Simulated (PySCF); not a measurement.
All values below come from PBE-D3(BJ)/def2-TZVP // PBE0-D3(BJ)/def2-SVP (PySCF). All species are isolated molecules in the gas phase. 

Reference species (SMILES): `[CH]1=Cc2cccc[c]2[SnH2]1` (neutral, multiplicity 1).

```yaml
dipole_moment: 0.38 D
LUMO: -2.16 eV
HOMO–LUMO gap: 3.52 eV
```

After one change: the dipole moment rises by 0.07 D; the LUMO drops by 0.77 eV; the HOMO–LUMO gap falls by 0.87 eV.

**Question.** Which change was made? The new species is one of these.
A) `C1=Cc2ccccc2C1`
B) `C1=Cc2ccccc2[SiH2]1`
C) `B1C=Cc2ccccc21`
D) `[CH]1=Cc2cccc[c]2[GaH]1`

**Answer.** D, `[CH]1=Cc2cccc[c]2[GaH]1`
